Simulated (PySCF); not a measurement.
Ga(Cl)(OH)2(SH2) (ClGaH4O2S), SMILES S.[OH][Ga]([OH])[Cl] (of its parts, which are bonded in the computed structure), neutral, multiplicity 1.

Geometry optimised at PBE-D3(BJ)/def2-SVP. A frequency run showed that this geometry is not a minimum. The structure was generated by enumeration; whether it is a known compound was not checked. One conformer was computed; it need not be the lowest.

Level of theory: PBE-D3(BJ)/def2-SVP (PySCF 2.14.0).

Frequencies are harmonic and unscaled.

Computed normal modes with their intensities:
```json
[
 {"mode": "1", "ν (cm⁻¹)": "41i", "IR (km/mol)": "0.8", "moving atoms (share of kinetic energy)": "O 50 %, H 28 %, S 11 %, Ga 10 %"},
 {"mode": "2", "ν (cm⁻¹)": "68", "IR (km/mol)": "4.3", "moving atoms (share of kinetic energy)": "Cl 38 %, S 35 %, Ga 13 %, O 12 %"},
 {"mode": "3", "ν (cm⁻¹)": "125", "IR (km/mol)": "18.3", "moving atoms (share of kinetic energy)": "H 32 %, O 29 %, S 22 %, Ga 15 %"},
 {"mode": "4", "ν (cm⁻¹)": "131", "IR (km/mol)": "7.6", "moving atoms (share of kinetic energy)": "O 44 %, Cl 27 %, H 14 %, Ga 14 %"},
 {"mode": "5", "ν (cm⁻¹)": "156", "IR (km/mol)": "6.3", "moving atoms (share of kinetic energy)": "S 39 %, O 35 %, H 15 %, Ga 10 %"},
 {"mode": "6", "ν (cm⁻¹)": "180", "IR (km/mol)": "0.0", "moving atoms (share of kinetic energy)": "H 90 %"},
 {"mode": "7", "ν (cm⁻¹)": "192", "IR (km/mol)": "77.3", "moving atoms (share of kinetic energy)": "O 60 %, Ga 32 %"},
 {"mode": "8", "ν (cm⁻¹)": "216", "IR (km/mol)": "31.8", "moving atoms (share of kinetic energy)": "H 76 %, O 17 %"},
 {"mode": "9", "ν (cm⁻¹)": "231", "IR (km/mol)": "79.9", "moving atoms (share of kinetic energy)": "H 71 %, S 11 %, O 9 %"},
 {"mode": "10", "ν (cm⁻¹)": "375", "IR (km/mol)": "124.6", "moving atoms (share of kinetic energy)": "Cl 47 %, H 37 %, Ga 10 %"},
 {"mode": "11", "ν (cm⁻¹)": "413", "IR (km/mol)": "53.3", "moving atoms (share of kinetic energy)": "H 52 %, Cl 22 %, Ga 15 %"},
 {"mode": "12", "ν (cm⁻¹)": "414", "IR (km/mol)": "0.6", "moving atoms (share of kinetic energy)": "H 91 %"},
 {"mode": "13", "ν (cm⁻¹)": "636", "IR (km/mol)": "47.2", "moving atoms (share of kinetic energy)": "O 83 %, Ga 14 %"},
 {"mode": "14", "ν (cm⁻¹)": "680", "IR (km/mol)": "107.1", "moving atoms (share of kinetic energy)": "O 75 %, Ga 23 %"},
 {"mode": "15", "ν (cm⁻¹)": "803", "IR (km/mol)": "53.2", "moving atoms (share of kinetic energy)": "H 91 %"},
 {"mode": "16", "ν (cm⁻¹)": "840", "IR (km/mol)": "128.7", "moving atoms (share of kinetic energy)": "H 90 %, O 9 %"},
 {"mode": "17", "ν (cm⁻¹)": "1153", "IR (km/mol)": "0.1", "moving atoms (share of kinetic energy)": "H 97 %"},
 {"mode": "18", "ν (cm⁻¹)": "2574", "IR (km/mol)": "14.8", "moving atoms (share of kinetic energy)": "H 97 %"},
 {"mode": "19", "ν (cm⁻¹)": "2595", "IR (km/mol)": "19.0", "moving atoms (share of kinetic energy)": "H 97 %"},
 {"mode": "20", "ν (cm⁻¹)": "3741", "IR (km/mol)": "91.2", "moving atoms (share of kinetic energy)": "H 94 %"},
 {"mode": "21", "ν (cm⁻¹)": "3741", "IR (km/mol)": "13.3", "moving atoms (share of kinetic energy)": "H 94 %"}
]
```
